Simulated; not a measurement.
Coupled-cluster diagnostics for W(NMe)Cl4 (CH3Cl4NW).

Geometry of the singlet (PBE-D4/def2-SVP):

```xyz
10

W     0.896    0.965   -0.237
N    -0.250   -0.285    0.064
C    -1.201   -1.299    0.317
H    -1.794   -1.049    1.223
H    -1.893   -1.399   -0.547
H    -0.691   -2.273    0.482
Cl    2.203    0.066   -1.948
Cl    2.636    0.428    1.221
Cl    0.262    2.603    1.298
Cl   -0.170    2.241   -1.873
```

In the def2 sets W takes a core potential; there is no spin–orbit coupling. Correlated methods freeze 22 core orbitals; core or outer-core shells of W are correlated, in sets that lack core-valence functions. In CCSD on the charge 1 doublet the largest single amplitude is 0.27, so its Hartree–Fock determinant may place the open shell otherwise than the density functionals do.

(1) Estimate the CCSD(T) correlation energy, the shares of MP2 and (T), T1 and the reference's ⟨S²⟩ for: charge 0, singlet, own geometry in def2-SVP; charge 1, doublet, vertical in def2-SVP; and the rough time on 4 threads of Arm Neoverse V1 on a shared host.

Results:

(1) 
```tsv
state	basis	correlation (eV)	MP2 share (%)	(T) share (%)	T1	⟨S²⟩ (pure)	wall time	remarks
charge 0, singlet, own geometry	def2-SVP	-35.221	96.4	4.2	0.018	0.00 (0.00)	52 s	restricted SCF unstable
charge 1, doublet, vertical	def2-SVP	-35.098	90.4	4.7	0.061	1.44 (0.75)	5.5 min	large T1 (0.061), spin-contaminated (⟨S²⟩ 1.44)
```
Customary marks for T1 are 0.02 (closed shells), 0.045 (open shells) and about 0.05 (3d metals). T1 exceeds 0.02 in 1 of 2 rows and 0.045 in 1; the higher it lies, the less the single-reference result can be trusted.
